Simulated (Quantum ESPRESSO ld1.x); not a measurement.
The osmium ion Os2+, 74 electrons, occupied as [Xe] 4f14 5d6. Method: Dirac Kohn-Sham, RPBE, spin-unpolarised, spherical densities, point nucleus; open shells fill j = l - 1/2 first; computed with ld1.x of Quantum ESPRESSO 7.5.

Radial electron density D(r) = 4 pi r^2 rho(r):

```
   r/bohr * D(r) (the largest magnitude, 139, reaches the edge; | marks zero)
 0.001175 |   *
 0.001357 |     *
 0.001567 |      *
 0.001809 |       *
  0.00209 |         *
 0.002413 |           *
 0.002787 |              *
 0.003245 |                 *
 0.003747 |                    *
 0.004328 |                       *
 0.004998 |                           *
 0.005772 |                              *
 0.006666 |                                  *
 0.007698 |                                     *
 0.008891 |                                        *
  0.01027 |                                         *
  0.01186 |                                          *
  0.01369 |                                          *
  0.01582 |                                        *
  0.01827 |                                       *
  0.02109 |                                     *
  0.02436 |                                     *
  0.02814 |                                      *
  0.03249 |                                         *
  0.03753 |                                              *
  0.04334 |                                                   *
  0.05005 |                                                      *
   0.0578 |                                                      *
  0.06729 |                                                   *
  0.07771 |                                              *
  0.08975 |                                           *
   0.1037 |                                          *
   0.1197 |                                             *
   0.1382 |                                                 *
   0.1597 |                                                  *
   0.1844 |                                             *
   0.2129 |                                    *
   0.2459 |                             *
    0.284 |                          *
    0.328 |                            *
   0.3788 |                               *
   0.4375 |                              *
   0.5052 |                         *
   0.5835 |                   *
   0.6739 |             *
   0.7782 |         *
   0.8988 |       *
    1.038 |      *
    1.199 |     *
    1.396 |   *
    1.612 |  *
    1.861 | *
     2.15 |*
    2.482 |*
    2.867 *
    3.311 *
    3.824 *
    4.416 *
      5.1 *
     5.89 *
```

D(r) has 4 maxima, at r = 0.0120, 0.0547, 0.152, 0.401 bohr, and minima at 0.0236, 0.0980, 0.282 bohr, inside which lie 2.03, 11.09, 29.88 electrons.

Run time: the run behind this took 0.77 s of wall time on one thread (processor not recorded).
